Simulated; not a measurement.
Isolated molecules relaxed with PBE0-D4/def2-TZVP; ΔE leaves out vibrations. CCSD(T)/CBS is the MP2 limit (def2-TZVPP, def2-QZVPP) plus CCSD(T) − MP2 in def2-TZVPP, frozen cores. DFT in def2-TZVPP. B3LYP here is the variant with VWN-RPA as its local correlation; programs differ in this. One conformer a species, not always the lowest. Close contacts that the SMILES don't draw, and that count in the energies: S···B 2.15 Å in `CBCS`.

`CBCS` + `C=C(O)S` → `C=C(S)OC` + `BCS`  (substitution at a C–B bond)

```
             level  ΔE (kJ/mol)  difference from CCSD(T)/CBS
            PBE-D4        128.7                         13.0
         r2SCAN-D4        122.8                          7.1
          B3LYP-D4        107.1                         -8.6
           ωB97X-V        105.7                        -10.0
            B2PLYP        109.3                         -6.4
               PBE        127.8                         12.1
            r2SCAN        122.8                          7.1
              PBE0        122.9                          7.2
             B3LYP        105.3                        -10.4
     HF/def2-TZVPP         73.4                        -42.3
SCS-MP2/def2-TZVPP        109.5                         -6.2
   CCSD/def2-TZVPP        107.9                         -7.8
CCSD(T)/def2-TZVPP        114.0                         -1.7
     HF/def2-QZVPP         72.6                        -43.1
SCS-MP2/def2-QZVPP        110.1                         -5.6
      HF/CBS(def2)         72.4                        -43.3
       CCSD(T)/CBS        115.7                            0
```

Largest T1 diagnostic among the species: 0.012.

From PBE to PBE0 (25 % exact exchange), in def2-TZVPP and without D4, ΔE moves by −4.9 kJ/mol. In def2-TZVPP, CCSD(T) changes the Hartree–Fock value by +40.7 kJ/mol (the triples alone add +6.1 kJ/mol) and MP2 changes it by +48.7 kJ/mol.

CCSD(T)/CBS has its own doubt, a few kJ/mol and more with outer-core shells, so smaller differences from it don't rank the levels.

Wall-clock times of runs on species here (8 to 11 atoms): PBE-D4/def2-TZVPP single point (4 runs), 1.9 to 5.5 s each on 2 to 4 threads; B3LYP-D4/def2-TZVPP single point (4 runs), 2.6 to 10 s each on 2 to 4 threads; r2SCAN-D4/def2-TZVPP single point (4 runs), 3.5 to 9.5 s each on 2 to 4 threads; MP2/def2-QZVPP single point (4 runs), 12 to 42 s each on 2 to 4 threads; PBE0-D4/def2-TZVP relaxation (4 runs), 20 to 80 s each on 2 to 4 threads; PBE0-D4/def2-TZVP vibrational analysis (3 runs), 62 s to 3.7 min each on 2 threads. They ran on Arm Neoverse V1 or Arm Neoverse V2. The hosts were shared, and the program was a development build.
